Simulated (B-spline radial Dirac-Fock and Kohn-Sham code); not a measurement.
Electron momentum distribution of Fr²²⁺: Compton profiles

System: Fr²²⁺, configuration [Kr] 4d10 4f14 5s2 5p3.

Input file task.json (cfg lists n, l and occupation; rrms is the nuclear radius in fm):

```json
{"items": [{
  "Z": 87,
  "q": 22,
  "cfg": [[1, 0, 2], [2, 0, 2], [2, 1, 6], [3, 0, 2], [3, 1, 6], [3, 2, 10], [4, 0, 2], [4, 1, 6], [4, 2, 10], [4, 3, 14], [5, 0, 2], [5, 1, 3]],
  "A": 223,
  "rrms": 5.6951,
  "do": ["scatter"],
  "s": [0.0, 0.08, 0.1, 0.12, 0.13, 0.16, 0.18, 0.21, 0.25, 0.29, 0.34, 0.4, 0.47, 0.55, 0.64, 0.74, 0.87, 1.02, 1.19, 1.39, 1.62, 1.89, 2.21],
  "pz": [0, 0.1, 0.15, 0.21, 0.31, 0.46, 0.68, 0.99, 1.4, 2.1, 3.1, 4.6, 6.7, 9.8, 14.0, 21.0, 31.0, 45.0, 66.0, 97.0, 140.0],
  "hv_scatter": [1000, 5000, 10000, 17479.3, 100000, 200000, 500000, 1000000]
}]}
```

Launch: `python xray_run.py task.json out`

Calculated with an atomic code on a B-spline grid, using the impulse approximation on Dirac-Fock orbitals of the configuration average with a finite nucleus. pz is in atomic units of momentum; subshell profiles are per electron, for a selection of subshells; open shells are spread over both j values by their weights.

| pz | J total | J 3d5/2 | J 4p1/2 | J 4f5/2 | J 5p3/2 |
| --- | --- | --- | --- | --- | --- |
| 0 | 3.882 | 0.0270 | 0.0793 | 0.0512 | 0.165 |
| 0.31 | 3.865 | 0.0270 | 0.0793 | 0.0512 | 0.165 |
| 0.46 | 3.845 | 0.0270 | 0.0793 | 0.0512 | 0.165 |
| 0.68 | 3.803 | 0.0270 | 0.0793 | 0.0512 | 0.164 |
| 0.99 | 3.717 | 0.0270 | 0.0792 | 0.0512 | 0.160 |
| 1.4 | 3.569 | 0.0270 | 0.0787 | 0.0512 | 0.148 |
| 2.1 | 3.267 | 0.0270 | 0.0767 | 0.0512 | 0.109 |
| 3.1 | 2.871 | 0.0269 | 0.0697 | 0.0509 | 0.0468 |
| 4.6 | 2.420 | 0.0269 | 0.0502 | 0.0487 | 0.0162 |
| 6.7 | 1.762 | 0.0265 | 0.0217 | 0.0394 | 0.0123 |
| 9.8 | 1.021 | 0.0244 | 0.00614 | 0.0212 | 0.00229 |
| 14 | 0.5574 | 0.0186 | 0.00515 | 0.00696 | 0.00153 |
| 21 | 0.2500 | 0.00834 | 0.00148 | 0.000967 | 0.000330 |
| 31 | 0.1014 | 0.00192 | 0.000315 | 7.16e-05 | 0.000107 |
| 45 | 0.03801 | 0.000243 | 0.000247 | 3.44e-06 | 6.37e-05 |
| 66 | 0.01306 | 1.68e-05 | 7.92e-05 | < 1e-6 | 1.37e-05 |
| 97 | 0.004261 | < 1e-6 | 1.47e-05 | < 1e-6 | 1.65e-06 |
| 140 | 0.001317 | < 1e-6 | 2.49e-06 | < 1e-6 | < 1e-6 |

J(0) = 3.882. The 5s1/2 subshell gives the largest part, 12 %.

Mean momentum ⟨p⟩ by subshell (a.u.): 1s1/2 100, 2s1/2 35.7, 2p1/2 46.6, 2p3/2 38.7, 3s1/2 17.9, 3p1/2 21.3, 3p3/2 18.9, 3d3/2 22.8, 3d5/2 22.0, 4s1/2 9.50, 4p1/2 10.7, 4p3/2 9.72, 4d3/2 10.9, 4d5/2 10.6, 4f5/2 11.5, 4f7/2 11.4, 5s1/2 5.12, 5p1/2 5.57, 5p3/2 5.21.
